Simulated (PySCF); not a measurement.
Two structures of CH4BFO, closed shell, reached by relaxing down either side of one saddle point (PBE0-D4/def2-TZVP). Energies are electronic, without zero-point energy. Computed with PySCF 2.14 with density fitting (its default auxiliary sets; JK sets also for MP2 and CCSD(T)) (basis: def2-TZVPP and def2-QZVPP); correlated methods freeze the cores. Extrapolation: Hartree–Fock as exp(−7.88 √X), correlation as X^−2.97. First:

B1  (-0.672, -0.048, -0.331)
C2  (0.478, 0.320, 0.667)
O3  (-0.539, -0.780, -1.462)
H4  (0.359, -1.074, -1.619)
F5  (-1.908, 0.380, -0.078)
H6  (1.459, -0.068, 0.386)
H7  (0.556, 1.407, 0.762)
H8  (0.238, -0.054, 1.667)
(Å)

Second:

```
atom    x (Å)    y (Å)    z (Å)
  B1  -1.9453  -0.0549  -0.7702
  C2   1.1707   0.0304   0.4432
  O3  -1.7412  -0.7559  -1.7305
  H4   0.8766  -0.4785  -0.4752
  F5  -2.1789   0.6914   0.2457
  H6   2.2411  -0.1021   0.5969
  H7   0.9498   1.0953   0.3663
  H8   0.6332  -0.3938   1.2917
```

Q: Which bonds change from the first to the second?

A: CH₄BFO ([CH3][B]([OH])[F]) → BOF + CH₄; bonds formed: C2–H4; bonds broken: B1–C2, O3–H4.

Q: Give the saddle point's structure and its height above each. (An estimate is asked for; the value comes from the calculation.)

A: By the calculation: 2.941 eV above the first and 1.779 eV above the second (CCSD(T) at an estimated basis limit (MP2 extrapolated from triple and quadruple zeta, plus CCSD(T) − MP2 in triple zeta)).
```
8
angstrom
B -0.9377 -0.0982 -0.4718
C 0.6224 0.1413 0.4346
O -0.7664 -0.7903 -1.5267
H 0.3374 -0.4920 -0.6784
F -1.9028 0.5142 0.1903
H 1.6287 -0.2251 0.1937
H 0.6702 1.2287 0.4572
H 0.3483 -0.2783 1.4010
```

T1 diagnostic: at most 0.016.

Labels in which every atom is bracketed show which atoms are joined, not bond orders.

For scale, one of the runs: CCSD(T)/def2-TZVPP, 180 basis functions, launched by `OMP_NUM_THREADS=4 python run.py`. Time: 4.1 min of wall clock on 4 CPU threads of an Arm Neoverse V2; the host was shared. Peak host memory: 2 GiB.
